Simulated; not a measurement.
Species: the thulium ion Tm+. Configuration: [Kr] 4d10 4f13 5s1 5p6 6s1 6p1 (not the ground configuration).

Method: scalar-relativistic Kohn-Sham, LDA (Slater exchange, VWN5 correlation), spin-polarised, spherical densities, finite nucleus; open shells are filled with parallel spins first (spin-orbit coupling, left out, can overturn this in heavy ions); Fermi nuclear charge, rms radius 5.2256 fm; computed with a radial shooting solver on a logarithmic mesh with Libxc functionals.

Energy parts (Ry):
total: -27110.5764
kinetic: 29452.8627
electron-nucleus: -66575.8372
Hartree: 10564.8753
exchange-correlation: -552.4771

Orbitals (lengths in bohr, moments of r in powers of bohr; r(max) is where P^2 peaks):
orbital  occ.  eigenvalue (Ry)       <r^4>      <r>   <1/r>   r(max)
1s up       1        -4353.893   8.099e-07  0.02003   79.00  0.01262
1s down     1        -4353.881   8.099e-07  0.02003   79.00  0.01262
2s up       1        -735.5719   0.0001252  0.08494   18.41  0.07195
2s down     1        -735.5634   0.0001251  0.08494   18.41  0.07195
2p up       3        -649.9843  0.00009549  0.07543   16.96  0.05855
2p down     3        -649.9761  0.00009548  0.07543   16.96  0.05855
3s up       1        -166.0810    0.004711   0.2212   6.793   0.2034
3s down     1        -166.0412    0.004709   0.2212   6.794   0.2034
3p up       3        -140.1536    0.004983   0.2205   6.338   0.2003
3p down     3        -140.1138    0.004980   0.2204   6.339   0.2003
3d up       5        -108.0414    0.003893   0.1999   6.008   0.1632
3d down     5        -108.0090    0.003890   0.1999   6.009   0.1632
4s up       1        -33.54586      0.1147   0.4984   2.872   0.4645
4s down     1        -33.46810      0.1146   0.4983   2.872   0.4645
4p up       3        -25.02405      0.1524   0.5291   2.624   0.4859
4p down     3        -24.94548      0.1522   0.5290   2.624   0.4858
4d up       5        -13.69613      0.2376   0.5725   2.317   0.5014
4d down     5        -13.61429      0.2369   0.5722   2.318   0.5013
4f up       7         -1.32969       1.981   0.7785   1.710   0.4957
4f down     6         -1.23882       1.974   0.7779   1.712   0.4954
5s up       1         -5.01307       4.098    1.214   1.093    1.086
5s down     0         -4.90971       4.137    1.217   1.090    1.087
5p up       3         -3.00975       8.437    1.430  0.9132    1.238
5p down     3         -2.91622       8.487    1.434  0.9098    1.242
6s up       1         -0.90452       208.5    3.256  0.3873    2.888
6s down     0         -0.80201       226.6    3.294  0.3856    2.875
6p up       1         -0.56553       526.6    4.100  0.3056    3.641
6p down     0         -0.47519       677.2    4.317  0.2909    3.747

The highest occupied level is 6p up at -7.694 eV. The configuration is held as typed, so some empty levels lie below it. The electron density at the nucleus is 9.978e+05 e/bohr^3 (large components only). Summed over all electrons, <r^2> = 64.15 bohr^2, which gives a Langevin (diamagnetic) susceptibility term of -50.8 x 10^-6 cm^3/mol. Spin moment in Bohr magnetons: 4. The spin density at the nucleus is 538.8 e/bohr^3 (1s 1.6, 2s 0.1, 3s -2.9, 4s 0.2, 5s 481.1, 6s 58.7). The density falls to 0.001 e/bohr^3 at r = 4.93 bohr.

Time and hardware: the run behind this took 0.31 s on one thread (processor not recorded).
